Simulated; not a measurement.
All-electron atom: Bk9+ in [Hg] 5f5.5 6p2.5 (fractional occupations, a model configuration). All-electron calculation, Dirac Kohn-Sham, exchange-only B88, spin-unpolarised, spherical densities, point nucleus; open shells fill j = l - 1/2 first. Program: a radial shooting solver on a logarithmic mesh with Libxc functionals.

Normalised radial functions P(r) = r R(r) (large component), r in bohr:

r	6p1/2
0.0007966	0.0144
0.001063	0.0184
0.001417	0.0236
0.00189	0.0306
0.002521	0.0401
0.003362	0.0528
0.004485	0.0699
0.006029	0.0931
0.008042	0.1218
0.01073	0.1553
0.01431	0.1894
0.01908	0.2136
0.02545	0.2096
0.03394	0.1535
0.04527	0.0291
0.06038	-0.1445
0.08053	-0.2827
0.1074	-0.2518
0.1433	0.0131
0.1911	0.3421
0.2548	0.3655
0.3399	-0.0750
0.4533	-0.5561
0.6095	-0.4208
0.8129	0.3332
1.084	0.9806
1.446	0.9815
1.929	0.5342
2.572	0.1557
3.431	0.0213
4.576	0.0011

6p1/2: eigenvalue -149.60 eV, 4 radial nodes at r = 0.0477, 0.142, 0.327, 0.725 bohr, <r> = 1.32 bohr, 90 % of the charge inside 1.86 bohr.

The run behind this took 0.15 s of wall time on one thread (processor not recorded).
